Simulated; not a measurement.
Problem. These are the eigenvalues of the occupied orbitals of an atom or ion with whole-number occupations (eV). Method: Dirac Kohn-Sham, PBE, spin-unpolarised, spherical densities, finite nucleus; Fermi nuclear charge, rms radius of each element as measured or else 0.836 A^(1/3) + 0.57 fm; computed with a radial shooting solver on a logarithmic mesh with Libxc functionals.

orbital  eigenvalue
1s1/2     -139460.2
2s1/2     -27505.18
2p1/2     -26659.08
2p3/2     -21109.23
3s1/2     -7735.173
3p1/2     -7340.703
3p3/2     -6034.410
3d3/2     -5412.929
3d5/2     -5159.602
4s1/2     -2656.863
4p1/2     -2473.072
4p3/2     -2114.779
4d3/2     -1824.007
4d5/2     -1759.311
4f5/2     -1377.543
4f7/2     -1359.309
5s1/2     -1192.524
5p1/2     -1112.836
5p3/2     -1002.784
5d3/2     -879.3948

Which element is it, and in what charge state? The configuration may be excited. Open shells, if any, fill j = l - 1/2 first.

Solution. Z = 99, einsteinium, charge +30: Es30+ in [Xe] 4f14 5d1. The list shows which subshells hold electrons but not how many an open one holds; the 1s level, -5125.1 hartree, gives Z - s = 101.2 by -(Z - s)^2/2, which with screening and relativity narrows Z to a few neighbours, and the depths of the outer levels then fix element, charge and occupations together.

Run time: the calculation behind this took 0.16 s of wall time on one thread (processor not recorded).
